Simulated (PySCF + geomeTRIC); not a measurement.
A geometry relaxed with B3LYP-D3(BJ)/def2-TZVP (PySCF + geomeTRIC), charge 0, multiplicity 1:

```xyz
10

C      2.0863     0.1610    -0.6200
B      0.7288    -0.1003    -0.4964
N     -0.6036    -0.3473    -0.3609
C     -1.4491     0.0704     0.7567
H      2.4623     1.0509    -1.1095
H      2.8443    -0.5119    -0.2387
H     -1.0902    -0.8650    -1.0784
H     -2.2544     0.7235     0.4141
H     -1.8884    -0.7943     1.2584
H     -0.8405     0.6162     1.4741
```

Task: Write the SMILES and the bond lengths and angles.

Result: `C=BNC`
Bonds (Å): C1–B2 1.388, C1–H5 1.083, C1–H6 1.083, B2–N3 1.362, N3–C4 1.462, N3–H7 1.010, C4–H8 1.092, C4–H9 1.092, C4–H10 1.088. Bond angles (°): B2–C1–H5 122.3, B2–C1–H6 122.4, H5–C1–H6 115.3, C1–B2–N3 179.3, B2–N3–C4 126.2, B2–N3–H7 119.6, C4–N3–H7 114.3, N3–C4–H8 110.9, N3–C4–H9 110.9, N3–C4–H10 108.9, H8–C4–H9 108.7, H8–C4–H10 108.6, H9–C4–H10 108.6.
